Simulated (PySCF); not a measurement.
A hydrogen-terminated cluster with one unit changed: Si5H12, surface. All species are isolated molecules in the gas phase. One relaxed conformer stands for each flexible species; it need not be the lowest. Strings in code marks are SMILES. All members: neutral, multiplicity 1. Level: ωB97X-D3(BJ)/def2-TZVP // PBE0-D3(BJ)/def2-SVP (PySCF). Delta-SCF ions had no search for a lower state.  The removal energy is E(N − 1 electrons) − E(N electrons) at the parent's geometry; ε(HOMO) is measured against the vacuum level.

| species | −ε(HOMO) (eV) | vertical ionisation energy (Delta-SCF) (eV) |
|---|---|---|
| `N[SiH2][Si]([SiH3])([SiH3])[SiH3]` (H–N–Si–Si torsion 168°, N–Si–Si–Si torsion -160°) | 9.71 | 9.34 |
| `B[SiH2][Si]([SiH3])([SiH3])[SiH3]` (H–B–Si–Si torsion 85°, B–Si–Si–Si torsion 175°) | 9.76 | withheld |
| `[SiH3][SiH2][Si]([SiH3])([SiH3])[SiH3]` (Si–Si–Si–Si torsion 180°) | 9.88 | 9.45 |
| `[SiH3][Si]([SiH3])([SiH3])[SiH2]S` (Si–Si–Si–S torsion -59°, Si–Si–S–H torsion -180°) | 9.95 | 9.70 |
| `[SiH3][Si]([SiH3])([SiH3])[SiH2]Br` (Si–Si–Si–Br torsion 59°) | 10.02 | 9.69 |
| `F[SiH2][Si]([SiH3])([SiH3])[SiH3]` (F–Si–Si–Si torsion 180°) | 10.29 | 9.91 |
| `N#C[SiH2][Si]([SiH3])([SiH3])[SiH3]` (C–Si–Si–Si torsion 59°) | 10.53 | 10.10 |

Task: Fit vertical ionisation energy (Delta-SCF) = a + b·x to the 6 complete rows by least squares, with x = −ε(HOMO) in eV. Give a, b and the rms residual, and predict the withheld value.

Result: Means of the 6 rows: x̄ = 10.063, ȳ = 9.6983 eV. Σ(x − x̄)² = 0.44233 and Σ(x − x̄)(y − ȳ) = 0.40773, so b = 0.922 and a = ȳ − b·x̄ = 0.420 eV. The rms residual is 0.058 eV. At x = 9.76 the line gives 9.42 eV. The run for `B[SiH2][Si]([SiH3])([SiH3])[SiH3]` (H–B–Si–Si torsion 85°, B–Si–Si–Si torsion 175°) gave 9.33 eV, so the line is off by 0.09 eV, within twice the rms residual.

Codes: PySCF.
